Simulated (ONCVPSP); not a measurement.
Scattering properties, ONCV potential for hydrogen (H)

ONCVPSP 4.0.1 input, shortened (lines: element, Z, core and valence counts, functional; n l f; lmax; l rc ep ncon nbas qcut; lloc lpopt rc5 dvloc0; l nproj debl; icmod fcfact rcfact), LDA (Perdew-Wang 92), fully relativistic:

```
  H 1.00    0    1  -001012      upf
    1    0    1.00
    1
    0    0.85    0.00    3    7    7.70
    1    0.85    0.06    4    7    8.00
    4    1    0.80    0.00
    0    2    3.00
    1    2    1.90
    0    0.00    0.00
```

Open shells are filled in proportion to 2j + 1.

The phase is arctan(r·R′/R) of the radial function R(r), unwrapped; energies in Ha, scanned from -2 to 5 Ha. A pole is an energy at which the radial function vanishes at the test radius. The pseudo phase is shifted by a multiple of π to meet the all-electron one at the reference energy, and phase errors are pseudo minus all-electron; the curves can meet again beyond the range given. Levels narrower than the energy grid can be missing from the lists of poles.

```csv
channel,radius (bohr),reference energy (Ha),"poles, all-electron","poles, pseudo",unbroken range about the reference energy with phases within 0.05 rad,phase error 1 Ha above the reference energy (rad)
s,0.86,-0.23,3.98,3.98,the whole range,-0.000
p3/2,0.86,0.06,none,none,the whole range,-0.000
p1/2,0.86,0.06,none,none,the whole range,-0.000
```

Phases in the p1/2 channel:

```
E (Ha)  all-electron  pseudo
 -1.98         0.894   0.894
 -1.80         0.874   0.874
 -1.62         0.852   0.852
 -1.44         0.828   0.828
 -1.26         0.803   0.803
 -1.08         0.776   0.776
 -0.90         0.747   0.747
 -0.72         0.715   0.715
 -0.54         0.682   0.682
 -0.36         0.645   0.645
 -0.18         0.606   0.606
  0.00         0.564   0.564
  0.18         0.519   0.519
  0.36         0.470   0.470
  0.54         0.418   0.418
  0.72         0.362   0.362
  0.90         0.302   0.302
  1.08         0.238   0.238
  1.26         0.172   0.172
  1.44         0.102   0.102
  1.62         0.029   0.029
  1.80        -0.046  -0.046
  1.98        -0.122  -0.122
  2.16        -0.198  -0.198
  2.34        -0.274  -0.274
  2.52        -0.349  -0.349
  2.70        -0.422  -0.422
  2.88        -0.492  -0.492
  3.06        -0.559  -0.559
  3.24        -0.623  -0.623
  3.42        -0.683  -0.683
  3.60        -0.739  -0.739
  3.78        -0.792  -0.792
  3.96        -0.841  -0.841
  4.14        -0.887  -0.887
  4.32        -0.930  -0.930
  4.50        -0.969  -0.969
  4.68        -1.006  -1.006
  4.86        -1.040  -1.040
```

Time and hardware: the ONCVPSP run behind this took 2.6 s on one thread (processor not recorded).
